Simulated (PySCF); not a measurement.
Species: CF3C(O)NHCH3, C3H4F3NO.
SMILES with atom numbers: `[CH3:1][NH:2][C:3](=[O:4])[C:5]([F:6])([F:7])[F:8]` (hydrogens: H9, H10, H11 on C1; H12 on N2)

The geometry is computed with GFN2-xTB (gas phase).

Q: What internal coordinates does the optimisation give?

A: 
```tsv
bond	length (Å)
C1–N2	1.445
N2–C3	1.339
C3=O4	1.203
C3–C5	1.558
C5–F6, C5–F7	1.347
C5–F8	1.324
C1–H9, C1–H10, C1–H11	1.090
N2–H12	1.009
```

Bonds in one row agree within 0.01 Å and their mean is given. A selection of angles:
```tsv
angle	degrees
C1–N2–C3	122.2
N2–C3–O4	127.1
N2–C3–C5	110.9
O4–C3–C5	122.0
C3–C5–F6	110.9
C3–C5–F8	113.1
F6–C5–F7	105.9
F6–C5–F8	107.8
H12–N2–C1	117.7
H12–N2–C3	120.1
```

Torsions: C1–N2–C3–O4 0° (synperiplanar); N2–C3–C5–F6 60° (synclinal).

N2 (amide nitrogen) is planar (angles 122.2°, 120.1° and 117.7°, sum 360.0°, 0.00 Å off the plane of its three neighbours). The C–F distances run from 1.324 Å (C5–F8, drawn single) to 1.348 Å (C5–F7, drawn single), a spread of 0.024 Å. Of the pairs four or more bonds apart, O4···H10 is among the closest relative to their van der Waals radii: 2.40 Å, 88 % of the sum of Bondi's values. The 2 C–N bonds span 1.339 Å (N2–C3, drawn single) to 1.445 Å (C1–N2, drawn single), a spread of 0.106 Å.

Point group: Cs (tolerance 0.08 Å). No frequency check. The numbers are those of one conformer.

Timing: the B3LYP/pcJ-1 indirect spin-spin coupling run behind this (12 atoms in its input) took 40 s (wall time) on one thread (processor not recorded).
